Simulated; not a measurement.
Isolated molecules relaxed with PBE0-D4/def2-TZVP; ΔE leaves out vibrations. CBS: MP2 limit from def2 TZ/QZ plus the TZ coupled-cluster correction, frozen cores. DFT in def2-TZVPP. HSE06 is defined as in plane-wave codes. For Br, Ge outer-core shells are correlated without core-valence functions, which leaves a few kJ/mol of doubt a bond. Scalar relativity is left out up to krypton. Each species was taken in one conformer, which may not be the lowest.

Reaction (substitution at a C–O bond): `C[O][GeH2][Br]` + `OC[SiH2]O` → `CO[SiH2]CO` + `[OH][GeH2][Br]`

Q: Is it downhill or uphill in electronic energy at CCSD(T)/CBS, and by how much? (An estimate is asked.)

A: Computed: Downhill: ΔE = -7.5 kJ/mol.

Q: What do these levels give: revPBE-D4, BLYP-D4, B97M-V, HSE06-D4, ωB97X-V, HF/def2-QZVPP? (Best estimate.)

A: The calculation gave: revPBE-D4 -11.0, BLYP-D4 -11.1, B97M-V -8.3, HSE06-D4 -9.9, ωB97X-V -9.6, HF/def2-QZVPP -9.1 kJ/mol.

Largest T1 diagnostic among the species: 0.011.

Leaving LDA and LC-ωPBE aside and taking each functional with its dispersion term where it has one, the values spread over 2.8 kJ/mol, from BLYP-D4 to B97M-V. At CCSD(T), def2-SVP lies −3.5 kJ/mol from the extrapolated value and def2-TZVPP −0.6 kJ/mol.

Wall times of runs on species here (6 to 13 atoms): revPBE-D4/def2-TZVPP single point (4 runs), 0.75 to 2.7 s each; CCSD(T)/def2-TZVPP single point (4 runs), 25 s to 3.2 min each. They ran on 2 to 4 threads of various AMD EPYC and Arm Neoverse processors. The hosts were shared, so the times are rough. The program was a development build.
